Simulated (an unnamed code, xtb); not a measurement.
**Two structures of CH3B2ClF+**

Structure a is a singlet given by its coordinates and structure b is `F[B+]CBCl`, a singlet. Both are isolated ions in the gas phase, relaxed with B3LYP/6-31G*; the shapes shown needn't be the lowest conformers.

a (Å):

```xyz
8

C    -2.3061    0.5202    0.4288
B    -2.0854   -0.8691   -0.2406
B    -0.7925    0.8187    0.5523
Cl   -0.1966   -0.8888   -0.2745
F     0.0924    1.6457    0.9374
H    -2.8677    1.2378   -0.1915
H    -2.8470    0.4797    1.3885
H    -2.6611   -1.7981   -0.6789
```

Close contacts (Å): C1–B2 1.56, C1–B3 1.55, B2–Cl4 1.89, B3–Cl4 1.99, B3–F5 1.27, C1–H6 1.10, C1–H7 1.10, B2–H8 1.18.

b (Å):

```yaml
atoms:
  - { symbol: C, position_ang: [0.0729, -0.9875, 0.8862] }
  - { symbol: B, position_ang: [0.6934, -0.1679, -0.1658] }
  - { symbol: B, position_ang: [0.0107, -0.2307, 2.3393] }
  - { symbol: Cl, position_ang: [0.4512, -1.1115, 3.7400] }
  - { symbol: F, position_ang: [1.2396, 0.5578, -1.0102] }
  - { symbol: H, position_ang: [-0.9852, -1.1399, 0.5960] }
  - { symbol: H, position_ang: [0.5634, -1.9720, 0.9349] }
  - { symbol: H, position_ang: [-0.3719, 0.8897, 2.3993] }
```

Quicker runs give these differences E(b) − E(a): GFN2-xTB +8.0 kcal/mol; HF/STO-3G +3.0 kcal/mol (at GFN2-xTB geometries); r2SCAN-D4/def2-SVP +2.5 kcal/mol (at GFN2-xTB geometries).

Q: Estimate E(b) − E(a) at the level CCSD(T)/def2-SVP + ΔMP2/def2-TZVPP.

A: Calculated at CCSD(T)/def2-SVP + ΔMP2/def2-TZVPP: E(b) − E(a) = +5.1 kcal/mol, so structure a lies lower.

The same difference at several levels:

```csv
level,geometry,E(b) − E(a) (kcal/mol),departure from the last row (kcal/mol),"job, with rough time for the two"
GFN2-xTB,GFN2-xTB,+8.0,+2.9,optimisation
HF/STO-3G,GFN2-xTB,+3.0,−2.1,"single point, 1.9 s"
r2SCAN-D4/def2-SVP,GFN2-xTB,+2.5,−2.6,"single point, 12 s"
B3LYP/6-31G*,B3LYP/6-31G*,+2.4,−2.7,"optimisation, 3.7 min"
HF/def2-SVP,B3LYP/6-31G*,+1.0,−4.2,part of the CCSD(T) run
MP2/def2-SVP,B3LYP/6-31G*,+3.5,−1.6,part of the CCSD(T) run
CCSD(T)/def2-SVP,B3LYP/6-31G*,+3.6,−1.5,single point
CCSD(T)/def2-SVP + ΔMP2/def2-TZVPP,B3LYP/6-31G*,+5.1,,"single point, 64 s"
```

The levels shown agree on the order. The largest departure from CCSD(T)/def2-SVP + ΔMP2/def2-TZVPP is that of HF/def2-SVP, 4.2 kcal/mol. The last row adds to CCSD(T) the change of the MP2 difference between the two basis sets, here +1.5 kcal/mol.

With harmonic frequencies from B3LYP/6-31G* (ideal gas, rigid rotor, one conformer each, 298.15 K, 1 atm): on the last row, ΔE + ΔZPE = +5.3 kcal/mol. A mode under 50 cm⁻¹ makes harmonic enthalpies and free energies unreliable, so none is given.

The correlated steps freeze 9 core orbitals. Programs: unnamed code, xtb 6.7.1; the last row on 1 thread of AMD EPYC (Zen 3) on a shared host.

Wall-clock times with 8 atoms in the input: unnamed code (12 runs), 0.86 s to 4.4 min each. They ran on one thread of AMD EPYC (Zen 3). The times give a sense of scale. The machines were shared with other jobs. The unnamed code was a development build.
